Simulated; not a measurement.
Question: These are the eigenvalues of the occupied orbitals of an atom or ion with whole-number occupations (eV). All-electron calculation, scalar-relativistic Kohn-Sham, LDA (Slater exchange, Perdew-Wang correlation), spin-unpolarised, spherical densities, finite nucleus; Fermi nuclear charge, rms radius of each element as measured or else 0.836 A^(1/3) + 0.57 fm. Program: a radial shooting solver on a logarithmic mesh with Libxc functionals.

1s: -104054.2
2s: -19136.93
2p: -16142.69
3s: -4756.372
3p: -3914.785
3d: -3130.596
4s: -1175.437
4p: -899.8562
4d: -604.6755
4f: -285.4015
5s: -254.8025
5p: -172.1535
5d: -81.7730
6s: -47.5134
6p: -28.8695

Which element is it, and in what charge state? The configuration may be excited.

Answer: Z = 88, radium, charge +2: Ra2+ in [Rn]. The list shows which subshells hold electrons but not how many an open one holds; the 1s level, -3823.9 hartree, gives Z - s = 87.5 by -(Z - s)^2/2, which with screening and relativity narrows Z to a few neighbours, and the depths of the outer levels then fix element, charge and occupations together.

Time and hardware: the calculation behind this took 0.2 s of wall time on one thread (processor not recorded).
